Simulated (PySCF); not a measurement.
CH2BrF: calculation against experiment

**The experiment to reproduce.**

From NIST CCCBDB Release 22 (SRD 101), experimental dipoles, for the gas: dipole moment (microwave Stark effect, vibrational ground state) 1.739 D.

The results are set against them at the end.

Species: CH2BrF.
SMILES with atom numbers: `[F:1][CH2:2][Br:3]` (hydrogens: H4, H5 on C2)

Cartesian coordinates in Å at the PBE0-D3(BJ)/def2-TZVP level; atoms count from 1:
```xyz
5
CH2BrF angstrom
F     -0.635    0.972   -0.495
C      0.015   -0.149   -0.109
Br     1.927    0.067   -0.306
H     -0.175   -0.339    0.945
H     -0.277   -0.981   -0.746
```

Runs made with PySCF (gas phase, on this PBE0-D3(BJ)/def2-TZVP geometry; no spin–orbit coupling):

```json
{"level": "PBE0-D3(BJ)/def2-TZVP, grid level 2", "job": "geometry optimisation from a GFN2-xTB start shaken at random", "basis functions": "122", "wall time": "34 s"}
{"level": "B97-2/pcSseg-2", "job": "shieldings", "basis functions": "163", "wall time": "12 s"}
{"level": "KT3/pcSseg-2", "job": "shieldings", "basis functions": "163", "wall time": "17 s"}
{"level": "PBE0/pcSseg-2", "job": "shieldings, charges and field gradients, density and orbital grids written", "basis functions": "163", "wall time": "19 s"}
{"level": "wB97X-D/pcSseg-2", "job": "shieldings", "basis functions": "163", "wall time": "17 s"}
{"level": "CAM-B3LYP/aug-cc-pVTZ", "job": "10 singlets by full TDDFT, 4 Tamm–Dancoff triplets, polarisability", "basis functions": "197", "wall time": "26 s"}
{"level": "PBE0/aug-cc-pVTZ", "job": "10 singlets by full TDDFT, 4 Tamm–Dancoff triplets, polarisability, dynamic polarisability, density and orbital grids written", "basis functions": "197", "wall time": "30 s"}
{"level": "wB97X-D/aug-cc-pVTZ", "job": "10 singlets by full TDDFT, 4 Tamm–Dancoff triplets, polarisability, ΔSCF ions", "basis functions": "197", "wall time": "62 s"}
```

Hardware: one thread of an Arm Neoverse N1, no GPU (shared host).

**Comparison with experiment**

**Dipole moment.** Measured: 1.739 D (NIST CCCBDB Release 22 (SRD 101), experimental dipoles).

```tsv
level	computed (D)	computed − measured (D)	% (from the printed values)
PBE0-D3(BJ)/def2-TZVP	1.767	+0.028	+2
B97-2/pcSseg-2	1.801	+0.062	+4
KT3/pcSseg-2	1.705	-0.034	-2
PBE0/pcSseg-2	1.806	+0.067	+4
wB97X-D/pcSseg-2	1.821	+0.082	+5
CAM-B3LYP/aug-cc-pVTZ	1.782	+0.043	+2
PBE0/aug-cc-pVTZ	1.752	+0.013	+1
wB97X-D/aug-cc-pVTZ	1.759	+0.020	+1
```

Closest is PBE0/aug-cc-pVTZ (+0.013 D), furthest wB97X-D/pcSseg-2 (+0.082 D); one molecule doesn't rank methods. The computed dipoles belong to one fixed geometry; measured ones are averaged over vibrations unless marked μe. Magnitudes are compared, not signs.

No measured geometry was used, and the causes of the misses weren't examined.
